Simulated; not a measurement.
A set of 12 reactions (ligand exchange), with CCSD(T)/CBS values in kJ/mol:

| reaction | ΔE |
| --- | --- |
| `[CH3][Sb]([CH3])[CH3]` + H₂S → `[CH3][Sb]([CH3])[SH]` + CH₄ | -84.7 |
| `O[SiH](O)[SiH](O)F` + H–F → `O[SiH](O)[SiH](F)F` + H₂O | -32.9 |
| `[OH][GaH][O][SiH3]` + `N=C([SiH3])S` → `N=C([SiH3])S[SiH3]` + `[OH][GaH][OH]` | 52.4 |
| `[SiH3][CH]1[GaH][Se]1` + `[OH][GeH]([F])[F]` → `[F][GeH]([F])[O][SiH3]` + `[CH2]1[GaH][Se]1` | -78.9 |
| `O[SiH](O)[SiH](O)F` + `[OH][GeH3]` → `O[SiH](O)[O][GeH3]` + `O[SiH2]F` | -162.0 |
| `C[O][Ta]([NH2])([F])=[S]` + H–F → `[NH2][Ta]([F])([F])=[S]` + CH₃OH | -8.2 |
| `[Cl][Sn]([Cl])([Cl])[c]1ccccc1` + `CC(C)(C)N` → `CC(C)(C)[NH][Sn]([Cl])([Cl])[Cl]` + `c1ccccc1` | -14.9 |
| `[Cl][Sn]([Cl])([Cl])[c]1ccccc1` + H₂Se → `[Cl][Sn]([Cl])([Cl])[SeH]` + `c1ccccc1` | -77.1 |
| `O[Si](O)(F)[SiH2]Cl` + HCl → `O[Si](O)(F)Cl` + `[SiH3]Cl` | -112.4 |
| `O[SiH](O)N[SiH3]` + `CC(=N)Cl` → `C/C(Cl)=N\[SiH3]` + `N[SiH](O)O` | 26.8 |
| `C[B](Br)[SnH3]` + HCl → `CB(Cl)Br` + `[SnH4]` | -87.3 |
| `CS[CH2][GeH3]` + `O[SiH](F)S` → `O[SiH](F)[S][GeH3]` + `CSC` | -65.6 |

Program: an electronic-structure code. Geometries: PBE0-D4/def2-TZVP. ΔE: electronic, gas phase. CCSD(T)/CBS adds triple-zeta CCSD(T) − MP2 to the extrapolated MP2 energy (def2 sets, frozen cores). This one scheme is used for every species. Functionals use def2-TZVPP. B3LYP here is the variant with VWN-RPA as its local correlation; programs differ in this. def2 core potentials past Kr. For Br, Ga, Ge, Sb, Se, Sn, Ta outer-core shells are correlated without core-valence functions, which leaves a few kJ/mol of doubt a bond. Scalar relativity is left out up to krypton. One conformer a species, not always the lowest.

Task: Give the mean, mean absolute and largest difference (level minus CCSD(T)/CBS, kJ/mol) for: PBE-D4, r2SCAN-D4, PBE0-D4, B3LYP-D4, B2PLYP, PBE, r2SCAN, PBE0, HF/def2-TZVPP, MP2/def2-TZVPP, MP2/def2-QZVPP, HF/CBS(def2), MP2/CBS(def2), CCSD/CBS(def2). (An estimate is asked.)

Result: the program gave:
```csv
level,mean,mean absolute,largest
PBE-D4,1.7,10.6,34.2
r2SCAN-D4,-3.6,5.1,-14.5
PBE0-D4,-0.2,7.6,20.3
B3LYP-D4,-2.2,5.2,-10.7
B2PLYP,-3.0,5.1,-12.9
PBE,0.4,10.8,33.3
r2SCAN,-4.1,5.7,-15.2
PBE0,-1.5,7.8,19.4
HF/def2-TZVPP,-10.1,16.0,28.5
MP2/def2-TZVPP,0.3,5.1,11.9
MP2/def2-QZVPP,-0.8,3.9,-8.7
HF/CBS(def2),-11.0,16.9,-31.0
MP2/CBS(def2),-1.2,3.8,-8.6
CCSD/CBS(def2),-1.2,2.2,4.5
```

The largest T1 diagnostic in the set is 0.020, for `[NH2][Ta]([F])([F])=[S]` (customary mark 0.02).

CCSD(T)/CBS is a level of theory with its own doubt, and the functionals carry their triple-zeta basis error, so these figures describe this set and don't rank the functionals.

Wall times of runs on species here (2 to 19 atoms): PBE-D4/def2-TZVPP single point (43 runs), 0.2 to 4.4 s each on 2 to 6 threads, plus one NVIDIA H100 GPU for 3 of the runs; r2SCAN-D4/def2-TZVPP single point (43 runs), 0.45 to 7.5 s each on 2 to 6 threads, plus one NVIDIA H100 GPU for 3 of the runs; MP2/def2-QZVPP single point (30 runs), 3.7 to 86 s each on 2 to 6 threads, plus one NVIDIA H100 GPU for 5 of the runs; PBE0-D4/def2-TZVP vibrational analysis (34 runs), 0.8 s to 5.1 min each on 2 to 4 threads, plus one NVIDIA H100 GPU for 2 of the runs. They ran on various AMD EPYC, Arm Neoverse and Intel Xeon processors (where recorded). Some hosts and some GPUs were shared, and the program was a development build.
